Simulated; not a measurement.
All-electron atom: S9+ in [He] 2s2 2p1 3s2 (not the ground configuration). Calculated with a radial shooting solver on a logarithmic mesh with Libxc functionals: scalar-relativistic Kohn-Sham, AM05, spin-polarised, spherical densities, point nucleus; open shells are filled with parallel spins first.

Local quantities along the radius. ELF = 1/(1 + alpha^2) is the electron localisation function; alpha = (tau - tau_W)/tau_unif compares the Pauli kinetic energy density with that of the uniform gas (summed over spins); 4 pi r^2 rho is in e/bohr; s = |grad rho|/(2 (3 pi^2)^(1/3) rho^(4/3)) is the reduced gradient; -r V(r) is the screened charge that the Kohn-Sham potential of spin up presents (atomic units). tau is taken from the large components.

| r (bohr) | ELF | alpha | 4 pi r^2 rho | s | -r V(r) |
|---|---|---|---|---|---|
| 0.004858 | 1.000 | 0.002415 | 0.7296 | 0.4172 | 15.85 |
| 0.006078 | 1.000 | 0.002531 | 1.095 | 0.4163 | 15.81 |
| 0.007604 | 1.000 | 0.002696 | 1.627 | 0.4180 | 15.77 |
| 0.009513 | 1.000 | 0.002930 | 2.388 | 0.4226 | 15.71 |
| 0.01181 | 1.000 | 0.003250 | 3.408 | 0.4299 | 15.63 |
| 0.01477 | 1.000 | 0.003729 | 4.835 | 0.4412 | 15.54 |
| 0.01848 | 1.000 | 0.004449 | 6.699 | 0.4571 | 15.42 |
| 0.02312 | 1.000 | 0.005576 | 9.008 | 0.4788 | 15.28 |
| 0.02869 | 1.000 | 0.007357 | 11.57 | 0.5071 | 15.12 |
| 0.0359 | 1.000 | 0.01060 | 14.33 | 0.5469 | 14.91 |
| 0.04491 | 1.000 | 0.01687 | 16.74 | 0.6018 | 14.68 |
| 0.05618 | 0.999 | 0.03037 | 18.18 | 0.6784 | 14.41 |
| 0.06973 | 0.996 | 0.06170 | 18.08 | 0.7820 | 14.12 |
| 0.08724 | 0.977 | 0.1525 | 16.14 | 0.9316 | 13.78 |
| 0.1091 | 0.833 | 0.4473 | 12.72 | 1.122 | 13.42 |
| 0.1365 | 0.338 | 1.399 | 9.062 | 1.260 | 13.02 |
| 0.1695 | 0.099 | 3.022 | 6.763 | 1.041 | 12.62 |
| 0.212 | 0.134 | 2.546 | 6.526 | 0.4959 | 12.27 |
| 0.2652 | 0.523 | 0.9559 | 7.789 | 0.3560 | 11.90 |
| 0.3318 | 0.851 | 0.4184 | 8.550 | 0.5526 | 11.53 |
| 0.4118 | 0.839 | 0.4387 | 7.341 | 0.8746 | 11.14 |
| 0.5152 | 0.357 | 1.342 | 4.671 | 1.276 | 10.71 |
| 0.6446 | 0.047 | 4.491 | 2.731 | 1.141 | 10.29 |
| 0.8064 | 0.135 | 2.531 | 2.508 | 0.4401 | 10.04 |
| 1.001 | 0.830 | 0.4531 | 2.649 | 0.6552 | 9.944 |
| 1.252 | 0.994 | 0.07854 | 1.875 | 1.351 | 9.733 |
| 1.567 | 1.000 | 0.01775 | 0.7405 | 2.709 | 9.494 |
| 1.96 | 1.000 | 0.004977 | 0.1493 | 6.119 | 9.335 |
| 2.432 | 1.000 | 0.001700 | 0.01509 | 16.42 | 9.228 |
| 3.043 | 1.000 | 0.0006358 | 0.0005502 | 60.76 | 9.144 |

On this mesh the ELF has minima near r = 0.19, 0.64 bohr, which separate the shells, and maxima near 0.37 (0.88).

Self-consistent cycle (total energy in hartree, residual of the potential): 1: -331.152623, 6e+00; 2: -331.409612, 4e+00; 3: -331.623531, 3e-02; 4: -331.623611, 7e-03; 5: -331.623605, 4e-04; 6: -331.623605, 8e-06; 7: -331.623605, 2e-06; 8: -331.623605, 7e-07; 9: -331.623605, 4e-08; 10: -331.623605, 2e-08; 11: -331.623605, 9e-09; 12: -331.623605, 5e-10.

Cost: the calculation behind this took 0.13 s of wall time on one thread (processor not recorded).
